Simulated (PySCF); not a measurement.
**Spinor energies of Pu⁷⁵⁺ (plutonium, charge +75)**

Start: [Ar] 3d1; 3d5/2 filled at m_j = +5/2. Calculated with PySCF 2.14 in an uncontracted even-tempered set (15 s from 29 bohr⁻², ratio 2.8; 13 p from 38 bohr⁻², ratio 2.8; 8 d from 38 bohr⁻², ratio 2.8; 3 f from 120 bohr⁻², ratio 3): generalised Hartree-Fock with the X2C-1e Hamiltonian and a Gaussian nucleus; one run each with spin-orbit coupling (SO) screened by Boettger's factors, then bare. This is a chosen level, not necessarily the ground level.

```
spinor shell  electrons  ε, screened SO (eV)  ε, bare SO (eV)  weight of nominal j (bare SO)  rms radius, bare SO (bohr)
       1s1/2          2            -128974.7        -128970.8                          1.000                      0.0148
       2s1/2          2             -29549.6         -29548.6                          1.000                      0.0594
       2p1/2          2             -28763.5         -28858.2                          1.000                      0.0494
       2p3/2          4             -24445.1         -24422.9                          1.000                      0.0592
       3s1/2          2             -11514.1         -11513.8                          1.000                       0.147
       3p1/2          2             -11193.8         -11218.1                          1.000                       0.138
       3p3/2          4             -10056.4         -10050.3                          1.000                       0.155
       3d5/2          1              -9475.8          -9465.1                          1.000                       0.135
```

```json
{"quantity": "E (hartree)", "screened SO": "-22814.50350", "bare SO": "-22818.88757"}
{"quantity": "M_J", "screened SO": "5/2", "bare SO": "5/2"}
{"quantity": "⟨J²⟩", "screened SO": "8.750", "bare SO": "8.750"}
{"quantity": "⟨L²⟩", "screened SO": "6.175", "bare SO": "6.184"}
{"quantity": "⟨S²⟩", "screened SO": "0.925", "bare SO": "0.934"}
```

Each row is a mean over spinors that exchange with the open shell spreads.

Breit and QED terms are absent; they matter most for the inner s and p1/2 levels.

Densities and radii are taken from the X2C orbitals without a picture-change correction, which distorts them close to the nucleus.
